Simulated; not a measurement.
Results of a calculation; reference values are marked as such.
Species: the nickel ion Ni10+. Configuration: [Ne] 3s1.75 3p6 4f0.25 (fractional occupations, a model configuration).

Code: a radial shooting solver on a logarithmic mesh with Libxc functionals. Model: scalar-relativistic Kohn-Sham, BLYP, spin-unpolarised, spherical densities, point nucleus.

Energy parts (hartree):
| part | energy |
|---|---|
| total | -1481.31425 |
| kinetic | 1502.91998 |
| electron-nucleus | -3371.07300 |
| Hartree | 441.85214 |
| exchange-correlation | -55.01337 |

Orbitals (lengths in bohr, moments of r in powers of bohr; r(max) is where P^2 peaks):
orbital  occ.  eigenvalue (hartree)   r(max)   <1/r>
1s          2             -311.9204  0.03540   28.09
2s          2             -46.32271   0.2045   6.085
2p          6             -41.29396   0.1648   5.967
3s       1.75             -12.84351   0.6070   2.146
3p          6             -11.31747   0.6011   2.051
4f       0.25              -3.62466    1.343  0.7520

The highest occupied level is 4f at -98.632 eV. The density falls to 0.001 e/bohr^3 at r = 2.25 bohr.

Run time: the run behind this took 0.09 s (wall time) on one thread (processor not recorded).
